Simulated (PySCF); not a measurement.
Isomers of C5H8O2, one GFN2-xTB conformer each. Single-point energies are computed at PBE0/pcSseg-1 (PySCF, gas phase, no added dispersion term), electronic only.

```json
{"SMILES": "O[C@H]1C=CCOC1", "GFN2-xTB relative energy (kJ/mol)": "46.3"}
{"SMILES": "C=CCC(=O)OC", "GFN2-xTB relative energy (kJ/mol)": "33.6"}
{"SMILES": "C1OCC12COC2", "GFN2-xTB relative energy (kJ/mol)": "102.1"}
{"SMILES": "C=COCC(C)=O", "GFN2-xTB relative energy (kJ/mol)": "89.6"}
{"SMILES": "COC(=O)C1CC1", "GFN2-xTB relative energy (kJ/mol)": "0.0"}
```

Conformers: `[OH:1][C@H:2]1[CH:3]=[CH:4][CH2:5][O:6][CH2:7]1` with H–O1–C2–C3 -71°, O1–C2–C3–C4 101°, C3–C4–C5–O6 -13°, C4–C5–O6–C7 46°, C5–O6–C7–C2 -67°; `[CH2:1]=[CH:2][CH2:3][C:4](=[O:5])[O:6][CH3:7]` with C1–C2–C3–C4 -122°, C2–C3–C4–O5 -60°, C3–C4–O6–C7 -179°; `[CH2:1]=[CH:2][O:3][CH2:4][C:5]([CH3:6])=[O:7]` with C1–C2–O3–C4 0°, C2–O3–C4–C5 179°, O3–C4–C5–C6 -1°; `[CH3:1][O:2][C:3](=[O:4])[CH:5]1[CH2:6][CH2:7]1` with C1–O2–C3–O4 0°, O2–C3–C5–C6 -146°.

Task: What does PBE0/pcSseg-1 give for the same structures?

Result: 
| SMILES | PBE0/pcSseg-1 E (Eh) | PBE0/pcSseg-1 (kJ/mol) | GFN2-xTB (kJ/mol) | point group |
| --- | --- | --- | --- | --- |
| COC(=O)C1CC1 | -345.34956 | 0.0 | 0.0 | Cs |
| C=CCC(=O)OC | -345.34550 | 10.7 | 33.6 | C1 |
| O[C@H]1C=CCOC1 | -345.32387 | 67.4 | 46.3 | C1 |
| C=COCC(C)=O | -345.32173 | 73.1 | 89.6 | near Cs |
| C1OCC12COC2 | -345.27421 | 197.8 | 102.1 | D2d |

Both levels put the same isomer lowest; measured from each level's own lowest isomer, the values differ by up to 95.7 kJ/mol (C1OCC12COC2: 102.1 against 197.8). As drawn, the lowest has a three-membered ring, a C=O bond and a C(=O)–O unit, which the highest lacks; the highest has a four-membered ring and a quaternary carbon, which the lowest lacks. Neighbours about 10 kJ/mol apart or less (O[C@H]1C=CCOC1 and C=COCC(C)=O) can change places with a better method, another conformer or zero-point energy.

Task: Which frontier levels, dipoles and rotational constants go with these structures?

Result: 
```
        SMILES  HOMO (eV, PBE0/pcSseg-1)  LUMO (eV)  dipole (D)     A, B, C (MHz)
  COC(=O)C1CC1                     -8.00       0.36        1.64  7280, 1631, 1500
   C=CCC(=O)OC                     -7.60      -0.01        1.79  5911, 1474, 1333
O[C@H]1C=CCOC1                     -7.16       0.11        2.09  4225, 2804, 2068
   C=COCC(C)=O                     -7.14      -0.54        2.33  6775, 1419, 1191
   C1OCC12COC2                     -7.38       1.12        0.01  6340, 1978, 1978
```

Cost: 5 timed runs behind this (PBE0/pcSseg-1 NMR shielding; inputs of 15 atoms) needed 17 to 40 s of wall time each (median 27 s), on one thread of Arm Neoverse V1 (where recorded). Some hosts were shared with other jobs.
